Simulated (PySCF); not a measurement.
**A survey of ¹⁷O NMR shifts**

[PySCF 2.14.0 with density-fitted response routines: GIAO PBE0/pcSseg-1 shieldings; GFN2-xTB structure; relativity neglected; no solvent; averaged over atoms made equivalent by symmetry, fast rotation or ring inversion; one conformer]

Shieldings were converted by a linear fit to measured shifts: ¹⁷O: δ = 266.70 − 0.911σ (rms 10.7 ppm, 155 shifts, 12.2 ppm with the 3 outliers that the fit left out vs liquid water, solution or neat liquid). Occasional misses reach two or three times the rms, and more in compound classes unlike the fitted ones.

Question: Give the ¹⁷O shifts of `C=CN([SiH3])[SiH2]OC(C)C`, `FC([SiH3])([SiH3])CO[SiH3]`, `C=C(C)CCO[Si@H](N)[SiH3]`, `CC(C)O[Si@H]1CC[SiH2]N1`, `CO[Si@H](N[SiH3])C1CCC1`, `O=C1OCC[C@@H](C2CCC2)O1`, `O=C1OCCOC1=O`, `CCO[Si@H](/C=C\[SiH3])NC`.

Answer: 
| compound | environment | δ (ppm) |
| --- | --- | --- |
| C=CN([SiH3])[SiH2]OC(C)C | oxygen bonded to C, Si | 18.5 |
| FC([SiH3])([SiH3])CO[SiH3] | oxygen bonded to C, Si | -25.1 |
| C=C(C)CCO[Si@H](N)[SiH3] | oxygen bonded to C, Si | 14.6 |
| CC(C)O[Si@H]1CC[SiH2]N1 | oxygen bonded to C, Si | 48.5 |
| CO[Si@H](N[SiH3])C1CCC1 | oxygen bonded to C, Si | -18.8 |
| [O:1]=[C:2]1[O:3][CH2:4][CH2:5][C@@H:6]([CH:7]2[CH2:8][CH2:9][CH2:10]2)[O:11]1 | O1: ester carbonyl oxygen | 263.5 |
| [O:1]=[C:2]1[O:3][CH2:4][CH2:5][C@@H:6]([CH:7]2[CH2:8][CH2:9][CH2:10]2)[O:11]1 | O11: ester alkoxy oxygen | 106.1 |
| [O:1]=[C:2]1[O:3][CH2:4][CH2:5][C@@H:6]([CH:7]2[CH2:8][CH2:9][CH2:10]2)[O:11]1 | O3: ester alkoxy oxygen | 95.7 |
| [O:1]=[C:2]1[O:3][CH2:4][CH2:5][O:6][C:7]1=[O:8] | O1/8: ester carbonyl oxygen (×2) | 401.0 |
| [O:1]=[C:2]1[O:3][CH2:4][CH2:5][O:6][C:7]1=[O:8] | O3/6: ester alkoxy oxygen (×2) | 159.1 |
| CCO[Si@H](/C=C\[SiH3])NC | oxygen bonded to C, Si | 4.9 |

Time and hardware: 8 timed runs behind this (PBE0/pcSseg-1 NMR shielding; inputs of 12 to 24 atoms) needed 20 s to 2.4 min of wall time each (median 66 s), on one thread of various Arm Neoverse and Intel Xeon processors. The hosts were shared, so the times are rough.
